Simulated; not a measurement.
The gradient vanishes at this geometry of GeH5Si (point group Cs).

```xyz
7

Si     1.3787    -0.1311     0.3781
Ge    -0.9691     0.0805     0.0341
H      2.1609     1.0506    -0.1121
H      1.9557    -1.3870    -0.2034
H     -1.3391     0.1722    -1.4708
H     -1.6995    -1.1430     0.6368
H     -1.4874     1.3579     0.7371
```
Charge 0, spin multiplicity 2.

Problem. A frequency calculation with PBE/def2-TZVP, unrestricted as run follows. What does it show?

Solution. Minimum. Vibrational wavenumbers (cm⁻¹): 112, 343, 356, 370, 546, 573, 757, 846, 847, 884, 2048, 2081 (the lowest ones). At this point <S²> = 0.75.
